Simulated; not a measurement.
The gradient vanishes at this geometry of [CCl2(CH3)]+ (point group Cs).

```xyz
7

C      0.3785     0.6556     0.0166
Cl     2.0167     0.6705    -0.0211
Cl    -0.4276     2.0818    -0.0211
C     -0.3550    -0.6149     0.0402
H     -0.5135    -0.8894    -1.0164
H      0.2358    -1.4053     0.5009
H     -1.3350    -0.4984     0.5009
```
Charge +1, spin multiplicity 1.

Minimum or saddle, according to frozen-core MP2/def2-TZVP, restricted?

Minimum. Modes (cm⁻¹): 76, 345, 364, 493, 655, 932 (the lowest ones).
